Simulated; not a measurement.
Values are calculated unless marked as measured or tabulated.
I I, 53 electrons, occupied as [Kr] 4d9 5s2 5p5 4f1 (not the ground configuration). Level of theory: Dirac Kohn-Sham, PBE, spin-unpolarised, spherical densities, finite nucleus; open shells fill j = l - 1/2 first; Fermi nuclear charge, rms radius 4.75 fm (a radial shooting solver on a logarithmic mesh with Libxc functionals).

Unscreened Slater integrals over Kohn-Sham orbitals (hartree). Large and small components are both included. Empty in this configuration: 6s1/2.

| integral | value |
|---|---|
| F0(4f5/2,4f5/2) | 0.052489 |
| F2(4f5/2,4f5/2) | 0.030665 |
| F4(4f5/2,4f5/2) | 0.020959 |
| F0(4f5/2,5p3/2) | 0.064177 |
| F2(4f5/2,5p3/2) | 0.0023487 |
| G2(4f5/2,5p3/2) | 0.00016627 |
| G4(4f5/2,5p3/2) | 0.00010575 |
| F0(4f5/2,5p1/2) | 0.064181 |
| G2(4f5/2,5p1/2) | 0.00014757 |
| F0(4f5/2,5s1/2) | 0.064191 |
| G3(4f5/2,5s1/2) | 7.3559e-05 |
| F0(4f5/2,6s1/2) | 0.063895 |
| G3(4f5/2,6s1/2) | 0.0022611 |
| F0(5p3/2,5p3/2) | 0.39960 |
| F2(5p3/2,5p3/2) | 0.21450 |
| F0(5p3/2,5p1/2) | 0.40760 |
| G2(5p3/2,5p1/2) | 0.21786 |
| F0(5p3/2,5s1/2) | 0.43440 |
| G1(5p3/2,5s1/2) | 0.28354 |
| F0(5p3/2,6s1/2) | 0.21638 |
| G1(5p3/2,6s1/2) | 0.019456 |
| F0(5p1/2,5p1/2) | 0.41625 |
| F0(5p1/2,5s1/2) | 0.44537 |
| G1(5p1/2,5s1/2) | 0.29977 |
| F0(5p1/2,6s1/2) | 0.21742 |
| G1(5p1/2,6s1/2) | 0.017177 |
| F0(5s1/2,5s1/2) | 0.48304 |
| F0(5s1/2,6s1/2) | 0.22086 |
| G0(5s1/2,6s1/2) | 0.0096700 |
| F0(6s1/2,6s1/2) | 0.17404 |

Time and hardware: the run behind this took 0.25 s of wall time on one thread of Arm Neoverse N1. The host was shared with other jobs, which can slow a run.
